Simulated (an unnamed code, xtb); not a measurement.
System: LaCl3 (charge 0, singlet). SMILES: [Cl][La]([Cl])[Cl]

Atoms: La1, Cl2, Cl3, Cl4. Bonds: La1-Cl2, La1-Cl3, La1-Cl4.

Optimised bond lengths (Å) and angles (degrees) at several levels: GFN-FF with xtb; GFN2-xTB with xtb; B3LYP-D3(BJ)/def2-TZVP with the unnamed code.

```csv
coordinate,GFN-FF,GFN2-xTB,B3LYP-D3(BJ)/def2-TZVP
La1-Cl2,2.522,2.496,2.622
Cl2-La1-Cl3,120.0,90.5,117.4
```
